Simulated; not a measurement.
Computed with an electronic-structure code on PBE0-D4/def2-TZVP structures; ΔE is electronic, products minus reactants. CCSD(T)/CBS is the MP2 limit (def2-TZVPP, def2-QZVPP) plus CCSD(T) − MP2 in def2-TZVPP, frozen cores. Scalar relativity is left out up to krypton. One conformer a species, not always the lowest.

Reaction (formal exchange of groups at the Si–C bond): `COC#C[SiH3]` + `C[O][Zn][O][SiH3]` → `[SiH3][O][Zn][O][SiH3]` + `CC#COC`

```csv
species,HF/def2-TZVPP energy (Eh)
`COC#C[SiH3]`,-480.90060
`C[O][Zn][O][SiH3]`,-2257.97933
`[SiH3][O][Zn][O][SiH3]`,-2509.10988
`CC#COC`,-229.82813
```

(1) Work out ΔE.

Largest T1 diagnostic among the species: 0.016.

## Answers

(1) ΔE = (-2509.10988) + (-229.82813) − (-480.90060) − (-2257.97933) = -0.05808 Eh = -36.4 kcal/mol. CCSD(T)/CBS gives -34.1 kcal/mol.

In def2-TZVPP, CCSD(T) changes the Hartree–Fock value by +2.9 kcal/mol (the triples alone add +0.9 kcal/mol) and MP2 changes it by +1.6 kcal/mol. From PBE to PBE0 (25 % exact exchange), in def2-TZVPP and without D4, ΔE moves by −2.5 kcal/mol.

Wall-clock times of runs on species here: PBE0-D4/def2-TZVP vibrational analysis (3 runs), 61 s to 2.7 min each. They ran on 2 to 4 threads of AMD EPYC 7R13 (where recorded), plus one NVIDIA H100 GPU for 2 of the runs. Some shared hosts and GPUs; development build.
